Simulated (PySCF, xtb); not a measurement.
B(F)(Me)2(NH3) (C2H9BFN), SMILES CB(C)F.N (of its parts, which are bonded in the computed structure), neutral, multiplicity 1.

GFN2-xTB (xtb 6.7.1) at its own geometry gives an orbital gap of 8.93 eV and a dipole moment of 6.02 D.

The structure is a stationary point at B3LYP-D3(BJ)/def2-SVP. The structure was generated by enumeration; whether it is a known compound was not checked.

What does PBE0/def2-TZVP in PySCF give? (Estimate from the structure and the level; the computed values follow.)

gap 7.45 eV (levels -7.42 and 0.03 eV), dipole 5.10 D.
